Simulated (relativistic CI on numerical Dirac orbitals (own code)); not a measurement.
**Cm67+: sensitivity of the levels to the model**

Base calculation: Dirac-Coulomb-Breit CI, orbitals from a KLI potential per configuration, a model potential for QED, unscaled Slater integrals.

CI space (outside the closed core [Ar]): 3d10.4s, 3d10.4p, 3d10.4d, 3d10.4f, 3d10.5s, 3d10.5p, 3d10.5d, 3d10.5f, 3d10.5g, 3d9.4s2, 3d10.6s, 3d10.6p, 3d10.6d, 3d10.6f, 3d9.4s.4p, 3d10.7s, 3d9.4s.4d, 3d10.8s, 3d9.4s.4f, 3d9.4s.5s, 3d9.4s.5p, 3d9.4s.5d, 3d9.4s.5f. Double excitations out of closed p, d and f shells are left out; levels of such configurations are missing from the list, as are those of other unlisted configurations, and high levels can miss mixing partners.

Variants: (1) non-relativistic limit. Shifts of the energy above 3d10.4s 2S_1/2, in eV, for the lowest level and the first level of each name with at least 55 % of one term (blank where a level changes its place among those of its configuration and J or its character, or is not in the variant):

| Level | Base | Δ(1) |
| --- | --- | --- |
| 3d10.4s 2S_1/2 | 0.00 | 0.00 |
| 3d10.4p 2P°_1/2 | 158.61 | -34.61 |
| 3d10.4p 2P°_3/2 | 565.94 | -441.94 |
| 3d10.4d 2D_3/2 | 792.45 | -458.95 |
| 3d10.4d 2D_5/2 | 874.49 | -540.99 |
| 3d10.4f 2F°_5/2 | 1110.02 | -540.23 |
| 3d10.4f 2F°_7/2 | 1135.00 | -565.21 |
| 3d10.5s 2S_1/2 | 2067.13 | -286.72 |
| 3d10.5p 2P°_1/2 | 2145.07 | -301.91 |
| 3d10.5p 2P°_3/2 | 2339.28 | -496.13 |
| 3d10.5d 2D_3/2 | 2448.79 | -503.71 |
| 3d10.5d 2D_5/2 | 2489.16 | -544.07 |
| 3d10.5f 2F°_5/2 | 2594.86 | -543.23 |
| 3d10.5f 2F°_7/2 | 2608.77 | -557.13 |

At this charge energies of transitions that change n are usually good to better than 1 %, and those within a shell (Δn = 0) to a few per cent.

Ionisation energy from the two ground configurations alone: base 5203.33 eV. The NIST ASD value (theoretical) is 5200 eV.

LS names give the leading component of a level, which can be under half, so a name can repeat, a term be missing and a line seem to break the LS rules.

Of two timed runs behind this, the shorter took 0.65 s of wall time and the longer 1.6 s, on one thread of Arm Neoverse V1. The hosts were shared, so the times are rough.
